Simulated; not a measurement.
Relaxation path of C3H9B2 (drawn as [BH]C[C@H](B)C). Calculation: PBE-D3(BJ)/def2-TZVP, unrestricted as run.

SMILES: [C@H](C)(B)C[BH]
```xyz
14

B      1.8882    -1.5034     0.3267
B     -1.0860    -0.5359     1.1361
C     -0.7843     1.2278    -0.6973
C     -0.0316     0.2718     0.2344
C      0.8665    -0.6790    -0.5843
H      2.6744    -0.9360     1.0017
H     -1.8782    -1.2508     0.6286
H     -1.0660    -0.4260     2.3121
H     -1.4315     0.6644    -1.4047
H     -1.4161     1.9281    -0.1086
H     -0.0624     1.8349    -1.2842
H      0.6029     0.8869     0.9106
H      0.2472    -1.3933    -1.1694
H      1.4769    -0.0897    -1.3017
```
Charge 0, spin multiplicity 2.

Energy above the end point at the optimiser's evaluations (trial steps that it rejected included):

```
evaluation | kcal/mol
        1 | ############################## 29.74
        3 | ########################### 26.68
        5 | ########################## 26.23
        7 | ########################## 25.32
        9 | ###################### 21.52
       11 | ############## 13.82
       14 | ### 3.04
       16 | # 0.50
       18 |  0.14
       20 |  0.00
       22 |  0.00
       24 |  0.00
```

Distances along the way (Å):

```tsv
evaluation	B1–B2	B1–C4
1	3.23	2.62
5	3.06	2.53
10	2.37	2.20
14	1.77	1.73
19	1.72	1.73
24	1.72	1.73
```

Outcome: it rearranges (formed B1–B2, B1–C4); minimum (C1). Another start of this set ends 18.7 kcal/mol lower at this level (bonds 1 B–B, 4 B–C, 4 B–H, 1 C–C, 6 C–H; C1). <S²> = 0.75.
